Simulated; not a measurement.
Consider the ligand exchange at a B–O bond: `BO[SiH2]C` + `OB[SiH3]` → `BOB[SiH3]` + `C[SiH2]O`.

Calculated with an electronic-structure code (gas phase, PBE0-D4/def2-TZVP geometries, no zero-point term in ΔE). CCSD(T)/CBS is the MP2 limit (def2-TZVPP, def2-QZVPP) plus CCSD(T) − MP2 in def2-TZVPP, frozen cores. This one scheme is used for every species. DFT in def2-TZVPP. Each species was taken in one conformer, which may not be the lowest.

```csv
level,ΔE (eV)
PBE-D4,0.43
PBE,0.42
revPBE,0.41
r2SCAN,0.39
PBE0,0.38
r2SCANh,0.38
r2SCAN0,0.37
HF/CBS(def2),0.28
```

(1) What does CCSD(T)/CBS give? (Best estimate.)

Largest T1 diagnostic among the species: 0.014.

## Answers

(1) The calculation gave: +0.35 eV. The listed levels differ from it by 0.08, 0.07, 0.06, 0.04, 0.03, 0.03, 0.02, -0.07 eV.

From PBE to PBE0 (25 % exact exchange), in def2-TZVPP and without D4, ΔE moves by −0.04 eV. Leaving LDA and LC-ωPBE aside and taking each functional with its dispersion term where it has one, the values, not all of them listed here, spread over 0.07 eV, from BHLYP-D4 to PBE-D4. At CCSD(T), def2-SVP lies +0.15 eV from the extrapolated value and def2-TZVPP +0.02 eV.

CCSD(T)/CBS has its own doubt, a few kJ/mol and more with outer-core shells, so smaller differences from it don't rank the levels.

Wall times of runs on species here (8 to 11 atoms): PBE0-D4/def2-TZVPP single point (4 runs), 1.4 to 3.2 s each; PBE0-D4/def2-TZVP vibrational analysis (4 runs), 57 s to 2.1 min each. They ran on 2 threads of AMD EPYC 9R45 or Arm Neoverse V1 (where recorded). Some hosts were shared, so the times are rough. The program was a development build.
